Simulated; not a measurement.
Values are calculated unless marked as measured or tabulated.
Species: the thallium ion Tl3+. Configuration: [Xe] 4f14 5d9.5 6p0.5 (fractional occupations, a model configuration). Level of theory: scalar-relativistic Kohn-Sham, SCAN, spin-polarised, spherical densities, finite nucleus; open shells are filled with parallel spins first (spin-orbit coupling, left out, can overturn this in heavy ions); meta-GGA in the generalised Kohn-Sham scheme; Fermi nuclear charge, rms radius 5.4759 fm (a radial shooting solver on a logarithmic mesh with Libxc functionals).

Radial electron density D(r) = 4 pi r^2 rho(r):

```
   r/bohr * D(r) (the largest magnitude, 153, reaches the edge; | marks zero)
 0.002819 |                *
 0.003281 |                   *
  0.00379 |                      *
 0.004412 |                         *
 0.005136 |                             *
 0.005979 |                                *
  0.00696 |                                   *
 0.008103 |                                      *
 0.009433 |                                       *
  0.01098 |                                        *
  0.01268 |                                       *
  0.01476 |                                      *
  0.01719 |                                    *
  0.02001 |                                   *
   0.0233 |                                   *
  0.02712 |                                      *
  0.03157 |                                          *
  0.03675 |                                               *
  0.04245 |                                                    *
  0.04941 |                                                      *
  0.05753 |                                                     *
  0.06697 |                                                *
  0.07796 |                                            *
  0.09076 |                                          *
   0.1057 |                                            *
    0.123 |                                                 *
   0.1421 |                                                  *
   0.1654 |                                               *
   0.1925 |                                      *
   0.2241 |                              *
   0.2609 |                            *
   0.3038 |                              *
   0.3536 |                                 *
   0.4117 |                               *
   0.4754 |                         *
   0.5535 |                 *
   0.6444 |           *
   0.7501 |         *
   0.8733 |        *
    1.017 |       *
    1.184 |     *
    1.378 |   *
    1.591 |  *
    1.852 |*
    2.157 |*
    2.511 *
    2.923 *
    3.402 *
    3.961 *
    4.611 *
    5.325 *
      6.2 *
    7.217 *
```

D(r) has 4 maxima, at r = 0.0108, 0.0502, 0.140, 0.362 bohr, and minima at 0.0210, 0.0900, 0.255 bohr, inside which lie 1.88, 11.01, 29.97 electrons.

Time and hardware: the calculation behind this took 0.28 s (wall time) on one thread (processor not recorded).
